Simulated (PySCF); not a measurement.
AlN, triplet, at a GFN2-xTB geometry (such geometries of metal compounds can be far from the true shape).

Input for PySCF:
```python
from pyscf import gto, scf, dft

mol = gto.M(
    atom='''
Al   -0.000000   -0.000000   -0.597338
N     0.000000    0.000000    1.109343
''',
    basis='cc-pvdz',
    charge=0,
    spin=2,
    verbose=5,
)

mf = dft.UKS(mol)
mf.xc = 'blyp'
mf.kernel()
```

Q: What does this run give for the HOMO energy, total energy, number of basis functions, dipole moment, nuclear repulsion energy?

A: 
```yaml
HOMO energy: -5.25 eV
total_energy: -297.038609 Ha
number_of_basis_functions: 32
dipole_moment: 2.21 D
nuclear_repulsion_energy: 28.2157 Eh
```

These values belong to the state on which the SCF converged, which isn't shown to be the lowest.
